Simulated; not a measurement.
Problem. Am I, 95 electrons, occupied as [Rn] 5f7 7s2 (the NIST ground configuration). Calculated with a radial shooting solver on a logarithmic mesh with Libxc functionals: non-relativistic Kohn-Sham, exchange-only PBE, spin-polarised, spherical densities, point nucleus; open shells are filled with parallel spins first (spin-orbit coupling, left out, can overturn this in heavy ions); relativity is left out, which matters for an element this heavy. Some entries of the table are withheld. Estimate them.

orbital,occ.,eigenvalue (hartree),<1/r> (bohr^-1),<r^2> (bohr^2)
1s up,1,-3946.158,94.44,0.0003383
1s down,1,-3946.158,94.44,0.0003383
2s up,1,-688.7049,22.42,0.005182
2s down,1,-688.7023,22.42,0.005182
2p up,3,-667.0650,22.47,0.003801
2p down,3,-667.0637,22.47,0.003801
3s up,1,-175.2043,8.855,0.03107
3s down,1,-175.1642,8.855,0.03107
3p up,3,-164.5429,8.822,0.02830
3p down,3,-164.5062,8.822,0.02830
3d up,5,-144.6228,8.777,0.02134
3d down,5,-144.5960,8.778,0.02134
4s up,1,-44.74549,4.035,0.1382
4s down,1,-44.73028,4.035,0.1381
4p up,3,-39.76959,3.961,0.1382
4p down,3,-39.75323,3.961,0.1381
4d up,5,-30.47769,3.815,0.1361
4d down,5,-30.45780,3.815,0.1360
4f up,7,-17.56023,3.590,0.1257
4f down,7,-17.52859,3.591,0.1255
5s up,1,-9.67915,1.887,0.5768
5s down,1,-9.53206,1.896,0.5731
5p up,3,-7.71866,1.798,0.6268
5p down,3,-7.56363,1.807,0.6224
5d up,5,-4.27548,1.597,0.7746
5d down,5,-4.10494,1.605,0.7695
6s up,1,-1.32568,(1),2.936
6s down,1,-1.20263,(2),3.082
6p up,3,-0.78821,0.6983,3.800
6p down,3,-0.69181,0.6712,4.081
5f up,7,-0.36355,1.111,1.732
5f down,0,-0.19547,1.081,1.974
7s up,1,-0.10217,0.2573,26.52
7s down,1,-0.09372,0.2452,29.20

Solution. 
(1) 6s up <1/r> (bohr^-1): 0.7956
(2) 6s down <1/r> (bohr^-1): 0.7737

Time and hardware: the calculation behind this took 0.38 s of wall time on one thread (processor not recorded).
